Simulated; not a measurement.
Species: Db3+. Configuration: [Rn] 5f14 6d2. Method: scalar-relativistic Kohn-Sham, PBE, spin-polarised, spherical densities, finite nucleus; open shells are filled with parallel spins first (spin-orbit coupling, left out, can overturn this in heavy ions); Fermi nuclear charge, rms radius 5.96 fm (estimated from 0.836 A^(1/3) + 0.57 fm); computed with a radial shooting solver on a logarithmic mesh with Libxc functionals.

Normalised radial functions P(r) = r R(r), r in bohr:

r	6s up	6p up	5f down
0.001188	0.1204	0.0053	0.0000
0.001874	0.1458	0.0106	0.0000
0.002957	0.1640	0.0210	0.0000
0.004666	0.1609	0.0406	0.0000
0.007303	0.1160	0.0742	0.0001
0.01152	0.0079	0.1259	0.0006
0.01818	-0.1475	0.1818	0.0028
0.02868	-0.2401	0.1868	0.0128
0.04525	-0.0828	0.0491	0.0513
0.0714	0.2711	-0.2044	0.1687
0.1126	0.1950	-0.2000	0.4133
0.1777	-0.4068	0.2570	0.6329
0.2804	-0.0378	0.1981	0.3358
0.4424	0.6421	-0.5023	-0.5883
0.6925	-0.4661	-0.0091	-1.1582
1.093	-1.1400	0.9474	-0.8533
1.724	-0.4755	0.7503	-0.3309
2.72	-0.0534	0.1916	-0.0655
4.291	-0.0011	0.0128	-0.0047
6.77	0.0000	0.0001	-0.0001

6s up: eigenvalue -111.14 eV, 5 radial nodes at r = 0.0118, 0.0506, 0.131, 0.285, 0.601 bohr, <r> = 1.11 bohr, 90 % of the charge inside 1.57 bohr. 6p up: eigenvalue -64.216 eV, 4 radial nodes at r = 0.0497, 0.141, 0.317, 0.695 bohr, <r> = 1.40 bohr, 90 % of the charge inside 2.01 bohr. 5f down: eigenvalue -50.481 eV, 1 radial node at r = 0.337 bohr, <r> = 0.892 bohr, 90 % of the charge inside 1.39 bohr.

Run time: the calculation behind this took 0.51 s of wall time on one thread (processor not recorded).
